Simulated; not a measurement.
Basis-set extrapolation for `CCCCOS(=O)OCCCC` (PBE0-D4/def2-TZVP geometry, frozen core, the Gaussian-basis code of the program). Multiplicity 1, RHF reference.

```json
{"": "HF", "def2-TZVPP": "-935.740440", "def2-QZVPP": "-935.778727"}
{"": "MP2 correlation", "def2-TZVPP": "-2.290742", "def2-QZVPP": "-2.452496"}
{"": "CCSD(T) correlation", "def2-TZVPP": "-2.479536", "def2-QZVPP": "not run"}
```

Energies in hartree. Use E(X) = E(∞) + A·exp(−7.88·√X) for Hartree–Fock and E(X) = E(∞) + B·X^(−2.97) for correlation, with X = 3 and 4, and add CCSD(T) minus MP2 of the smaller set to the MP2 limit.

Question: What is the CCSD(T) energy at the basis-set limit?

Answer: HF limit: -935.778727 + (-0.038287) × 0.13774 = -935.78400. MP2 limit: -2.452496 + (-0.161754) × 0.74074 = -2.57231. Higher-order term: -2.479536 − (-2.290742) = -0.18879. Total: -938.54510 hartree, 204.0 kcal/mol below CCSD(T)/def2-TZVPP.

Wall times of runs on this molecule (30 atoms): PBE0-D4/def2-TZVPP single point, 2.5 s; CCSD(T)/def2-TZVPP single point, 1.9 min. They ran on one NVIDIA H100 GPU, with 11 threads of AMD EPYC 7R13. The hosts were shared with other jobs. The program was a development build.
